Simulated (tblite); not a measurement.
Compound: C5H4F2N (doublet state).
Atom-mapped SMILES: `[F:1][C:2]([F:3])[n:4]1[cH:5][cH:6][cH:7][cH:8]1` (hydrogens: H9 on C5; H10 on C6; H11 on C7; H12 on C8)

The geometry is computed with GFN2-xTB (gas phase). This method treats the open shell by occupation alone, without spin polarisation.

**Question.** Give the optimised bond lengths and angles.

**Answer.** 
| bond | length (bohr) |
| --- | --- |
| F1–C2, C2–F3 | 2.534 |
| C2–N4 | 2.566 |
| N4–C5, N4–C8 | 2.603 |
| C5–C6, C7–C8 | 2.574 |
| C6–C7 | 2.685 |
| C5–H9, C8–H12 | 2.024 |
| C6–H10, C7–H11 | 2.024 |

Bonds in one row agree within 0.02 bohr and their mean is given. A selection of angles:
| angle | degrees |
| --- | --- |
| F1–C2–F3 | 110.6 |
| F1–C2–N4 | 117.4 |
| C2–N4–C5 | 125.4 |
| C5–N4–C8 | 108.7 |
| N4–C5–C6 | 108.2 |
| C5–C6–C7 | 107.5 |

Torsions: F1–C2–N4–C5 163° (antiperiplanar).

The 5-membered ring N4–C5–C6–C7–C8 has internal angles of 107.5° to 108.7° (sum 540°, against 540° for a flat polygon); it is planar, 0.00 Å rms from its mean plane, widest ring torsion 1°. Of the pairs four or more bonds apart, F1···H12 is among the closest relative to their van der Waals radii: 2.59 Å, 97 % of the sum of Bondi's values. The 3 C–C bonds span 1.362 Å (C5–C6, aromatic) to 1.421 Å (C6–C7, aromatic), a spread of 0.059 Å. N4 (nitrogen bonded to 3 C) is planar (angles 125.4°, 125.4° and 108.7°, sum 359.5°, 0.06 Å off the plane of its three neighbours). C5 (carbon bonded to C, N and H) is planar (angles 131.1°, 120.7° and 108.2°, sum 360.0°, 0.01 Å off the plane of its three neighbours). C6 (carbon bonded to 2 C and H) is planar (angles 126.3°, 126.3° and 107.5°, sum 360.0°, 0.00 Å off the plane of its three neighbours). C2 (carbon bonded to 2 F and N) is pyramidal (angles 117.4°, 117.4° and 110.6°, sum 345.4°, 0.30 Å off the plane of its three neighbours).

Point group: Cs (every atom within 0.08 Å of its image). Its GFN2-xTB frequencies are all real (lowest 80 cm⁻¹).

One conformer stands for the species.

Wall time of the runs with 12 atoms in the input: GFN2-xTB geometry optimisation, 0.23 s; GFN2-xTB harmonic vibrations run, 0.23 s. They ran on one thread of Arm Neoverse V2. This isn't a like-for-like benchmark. The hosts were shared with other jobs.
